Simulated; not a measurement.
Start from `[NH2][AlH][CH2][SiH3]` and change one atom or group to get `[SiH3][CH2][AlH][Br]`.

PBE0-D4/def2-TZVP geometries, multiplicity 1. Each molecule was computed in one conformer, which needn't be the lowest.

Scalar relativity is left out up to krypton.

```tsv
property	`[NH2][AlH][CH2][SiH3]`
HOMO–LUMO gap (PBE/def2-TZVPP) / eV	4.98
HOMO–LUMO gap (PBE0/def2-TZVPP) / eV	7.09
HOMO energy (ωB97M-V/def2-TZVPP) / eV	-9.89
LUMO energy (PBE0/def2-TZVPP) / eV	-0.40
LUMO energy (PBE/def2-TZVPP) / eV	-1.16
HOMO energy (B3LYP/def2-TZVPP) / eV	-7.25
```

(1) Give the same properties after the change, and the shifts. (Estimate.)

Answers

(1) Computed: 
| property | `[SiH3][CH2][AlH][Br]` | shift |
| --- | --- | --- |
| HOMO–LUMO gap (PBE/def2-TZVPP) / eV | 4.66 | -0.32 |
| HOMO–LUMO gap (PBE0/def2-TZVPP) / eV | 6.64 | -0.45 |
| HOMO energy (ωB97M-V/def2-TZVPP) / eV | -10.23 | -0.34 |
| LUMO energy (PBE0/def2-TZVPP) / eV | -1.43 | -1.03 |
| LUMO energy (PBE/def2-TZVPP) / eV | -2.18 | -1.02 |
| HOMO energy (B3LYP/def2-TZVPP) / eV | -7.84 | -0.59 |

With PBE0 the HOMO falls by 0.58 eV and the LUMO falls by 1.03 eV, so the gap narrows by about 0.45 eV. PBE moves the HOMO by -0.70 eV and ωB97M-V by -0.34 eV.

B3LYP here is the variant with VWN-RPA as its local correlation; programs differ in this.

Spin–orbit coupling is left out; it splits and shifts lone-pair levels of the heavy atoms by tenths of an eV.

Positive LUMOs are unbound, so they and the gaps depend on the basis.

Wall-clock times of runs on species here (10 to 12 atoms): PBE0-D4/def2-TZVPP single point (2 runs), 3.6 s each; B97M-V/def2-TZVPP single point, 6 s; wB97M-V/def2-TZVPP single point (2 runs), 10 to 14 s each; PBE0-D4/def2-TZVP relaxation (2 runs), 44 s to 1.9 min each; PBE0-D4/def2-TZVP vibrational analysis, 2.4 min. They ran on 4 threads of Arm Neoverse V1 or virtual AMD Turin. The hosts were shared with other jobs. The program was a development build.
